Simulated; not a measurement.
Ionisation ladder of astatine, from At44+ to At65+. Each ion is in the ground configuration listed by NIST, and IE = E(next ion) - E(this ion). Method: scalar-relativistic Kohn-Sham, BLYP, spin-polarised, spherical densities, finite nucleus; open shells are filled with parallel spins first (spin-orbit coupling, left out, can overturn this in heavy ions); Fermi nuclear charge, rms radius 5.5391 fm; computed with a radial shooting solver on a logarithmic mesh with Libxc functionals.

species      configuration  E (hartree)  IE, Delta-SCF (eV)  -e(HOMO) (eV)     HOMO  <r> HOMO (bohr)  IE, NIST (eV)       kind  error (eV)
At44+             [Kr] 4d5  -21586.2938              2294.1         2263.0    4d up            0.347           2266     theory       +28.1
At45+             [Kr] 4d4  -21501.9864              2359.5         2328.2    4d up            0.345           2373     theory       -13.5
At46+             [Kr] 4d3  -21415.2769              2425.2         2393.7    4d up            0.343           2439     theory       -13.8
At47+             [Kr] 4d2  -21326.1515              2491.3         2459.6    4d up            0.341           2510     theory       -18.7
At48+             [Kr] 4d1  -21234.5988              2557.5         2525.8    4d up            0.339           2576     theory       -18.5
At49+                 [Kr]  -21140.6107              2899.1         2868.4       4p            0.340           2841     theory       +58.1
At50+    [Ar] 3d10 4s2 4p5  -21034.0719              2964.1         2933.7  4p down            0.339           2905     theory       +59.1
At51+    [Ar] 3d10 4s2 4p4  -20925.1417              3028.6         2998.5  4p down            0.337           2977     theory       +51.6
At52+    [Ar] 3d10 4s2 4p3  -20813.8413              3111.8         3080.3    4p up            0.336           3042     theory       +69.8
At53+    [Ar] 3d10 4s2 4p2  -20699.4831              3178.6         3147.2    4p up            0.334           3312     theory      -133.4
At54+    [Ar] 3d10 4s2 4p1  -20582.6722              3244.4         3213.6    4p up            0.333           3388     theory      -143.6
At55+        [Ar] 3d10 4s2  -20463.4416              3591.2         3560.3       4s            0.321           3573     theory       +18.2
At56+        [Ar] 3d10 4s1  -20331.4661              3667.2         3635.6    4s up            0.319           3649  semi-emp.       +18.2
At57+            [Ar] 3d10  -20196.6984              6031.2         5958.9       3d            0.148           5976     theory       +55.2
At58+             [Ar] 3d9  -19975.0549              6183.7         6110.9  3d down            0.147           6122     theory       +61.7
At59+             [Ar] 3d8  -19747.8079              6337.1         6263.9  3d down            0.146           6279     theory       +58.1
At60+             [Ar] 3d7  -19514.9232              6491.3         6417.7  3d down            0.145           6445     theory       +46.3
At61+             [Ar] 3d6  -19276.3722              6646.0         6572.3  3d down            0.144           6604     theory       +42.0
At62+             [Ar] 3d5  -19032.1344              6845.7         6769.4    3d up            0.143           6759     theory       +86.7
At63+             [Ar] 3d4  -18780.5578              7006.4         6929.5    3d up            0.142           7068     theory       -61.6
At64+             [Ar] 3d3  -18523.0783              7167.9         7090.6    3d up            0.141           7230     theory       -62.1
At65+             [Ar] 3d2  -18259.6636              7330.1         7252.5    3d up            0.140           7410     theory       -79.9

Reference values: NIST Atomic Spectra Database (exp. = measured, semi-emp. = semi-empirical, theory = theoretical value adopted there). The ionisation energy per charge of the ion left behind rises most, in proportion, at At57+ ([Ar] 3d10), from 64.337 to 103.99 eV. Open shells are spherical and high-spin; term and fine-structure splittings are not resolved. Spin-orbit splitting is averaged out at the scalar-relativistic level.

Time and hardware: 23 timed runs behind this needed 0.12 to 0.19 s of wall time each (median 0.16 s), on one thread (processor not recorded).
